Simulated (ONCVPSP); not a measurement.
PBE ONCV dataset for Bk, scalar-relativistic all-electron reference.

```
Element                 : Bk
Generator               : ONCVPSP 4.0.1
Type                    : optimised norm-conserving Vanderbilt (ONCV)
Functional              : PBE
Relativity              : scalar-relativistic
Frozen core             : [Xe] 4f14 5d10
Valence charge          : 19
Reference configuration : 5f9 6s2 6p6 7s1.5 (charge +0.5)
Partial waves           : 6s+7s: rc 2.25 bohr, ncon 5, nbas 9, qcut 4.5 1/bohr, 2 projectors; 6p: rc 2.55 bohr, ncon 3, nbas 6, qcut 6.2 1/bohr, 1 projector; d scattering state at 0.21 Ha: rc 2.10 bohr, ncon 3, nbas 6, qcut 4 1/bohr, 1 projector; 5f: rc 1.65 bohr, ncon 5, nbas 10, qcut 10.3 1/bohr, 3 projectors, debl 0.8 Ha
Local potential         : polynomial inside 1.10 bohr (lpopt 3, dvloc0 0 Ha)
Core correction         : Teter function, parameters optimised by the program
```

In the d channel the program set the typed energies aside and used 0.050 Ha.

All-electron outer shells of the reference configuration (PBE, scalar-relativistic, ld1.x):

```json
{"shell": "6s", "level (eV)": "-57.59", "outermost node (bohr)": "0.70", "outermost maximum (bohr)": "1.21"}
{"shell": "6p", "level (eV)": "-26.87", "outermost node (bohr)": "0.80", "outermost maximum (bohr)": "1.47"}
{"shell": "5f", "level (eV)": "-6.69", "outermost node (bohr)": "0.39", "outermost maximum (bohr)": "0.89"}
{"shell": "7s", "level (eV)": "-6.50", "outermost node (bohr)": "1.59", "outermost maximum (bohr)": "3.24"}
```

Question: Estimate the cutoffs (Ha) at which the residual kinetic energy of the hardest occupied pseudo-wave falls to 1 and 0.1 mHa per electron.

Answer: 45 Ha and 50 Ha.

Question: What does a ghost test show?

Answer: Ghosts flagged at negative energy: s at -75.2 eV, p at -41.1 eV, f at -2597.4 eV (a further GHOST(-) flag falls on a real empty level of the atom); GHOST(+) flagged for d at 26.7 eV. A true bound ghost makes a file unfit for plane-wave use.

Question: Which valence shell sets the plane-wave cutoff?

Answer: 5f: 45 Ha for 1 mHa per electron, against 10 Ha for 6s.

Question: Tests: 5f9 6s2 6p6 7s2; 5f9 6s2 6p6 7s1; 5f9 6s2 6p6 7s0; 5f8 6s2 6p6 7s0. Which has the largest error in its energy relative to the reference configuration, and how large is it?

Answer: 5f8 6s2 6p6 7s0, with -198 meV (all-electron minus pseudo) on +40.71 eV.

Run time: the ONCVPSP run behind this took 7.1 s of wall time on one thread (processor not recorded).
